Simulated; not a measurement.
Cost and result for the atomization energy of CH5BrSi2, SMILES `BrC1[SiH2][SiH2]1` (9 atoms, 9 bonds).

```xyz
9

Br   -1.7757    1.8371    0.2572
C    -0.8056    0.1797    0.4101
Si    1.0739    0.1697    0.6866
Si   -0.0238   -0.6389   -1.1156
H    -1.3586   -0.5025    1.0531
H     1.5641   -0.6484    1.8211
H     1.7323    1.4895    0.5726
H    -0.0477    0.1793   -2.3479
H    -0.3588   -2.0655   -1.3371
```

The species carries charge 0 and has multiplicity 1. Correlated methods include outer-core shells of Br, which these sets cover unevenly. Scalar relativity is left out up to krypton. The structure was optimised at the PBE0-D4/def2-TZVP level. Program: an electronic-structure code. All runs use 4 threads of an Arm Neoverse V1 on a shared host. Times are those of one run each, without the atoms' runs, and a repeat can differ threefold. Electronic energies, without spin–orbit coupling; frozen cores. CCSD(T)/CBS adds CCSD(T) − MP2 in def2-TZVPP to the MP2 limit, and its time is that of the two runs behind it. T1 = 0.011. With those shells the extrapolation isn't a true limit. HSE06 is the plane-wave form, built on full-range PBE exchange.

CCSD(T)/CBS is a level of theory with its own doubt, some kJ/mol a heavy atom from the limit and from the frozen cores, so smaller differences don't rank the functionals.

```csv
level,functions,wall time,atomization (kcal/mol),difference from CCSD(T)/CBS,per bond
LDA (SPW92)/def2-TZVPP,233,1.4 s,736.6,86.7,9.6
revPBE-D4/def2-TZVPP,233,2.2 s,641.4,-8.5,-0.9
BLYP-D4/def2-TZVPP,233,2.3 s,639.7,-10.2,-1.1
PBE-D4/def2-TZVPP (with forces),233,2.7 s,654.4,4.5,0.5
HSE06-D4/def2-TZVPP,233,3.9 s,648.6,-1.3,-0.1
CCSD(T)/def2-SVP,107,4.8 s,601.4,-48.5,-5.4
r2SCAN-D4/def2-TZVPP (with forces),233,6 s,651.9,2.0,0.2
B2PLYP/def2-TZVPP,233,6 s,636.4,-13.5,-1.5
B97M-V/def2-TZVPP,233,10 s,653.2,3.3,0.4
ωB97M-V/def2-TZVPP (with forces),233,13 s,648.1,-1.8,-0.2
MP2/def2-QZVPP,436,21 s,646.5,-3.4,-0.4
CCSD(T)/def2-TZVPP,233,2.1 min,630.2,-19.7,-2.2
CCSD(T)/CBS(def2),–,2.4 min,649.9,0.0,0.0
```

From PBE to PBE0 (25 % exact exchange), in def2-TZVPP and without D4, the atomization energy moves by −5.3 kcal/mol: exact exchange takes away binding that semilocal exchange gives to molecules. At CCSD(T), def2-SVP lies −48.5 kcal/mol from the extrapolated value and def2-TZVPP −19.7 kcal/mol: correlation converges slowly with the basis, and small sets miss more of it in the bonded molecule than in its fragments. Leaving LDA and LC-ωPBE aside and taking each functional with its dispersion term where it has one, the values, not all of them listed here, spread over 21.6 kcal/mol, from BHLYP-D4 to PBE-D4. LDA lies +88.0 kcal/mol from PBE without D4, its usual overbinding.
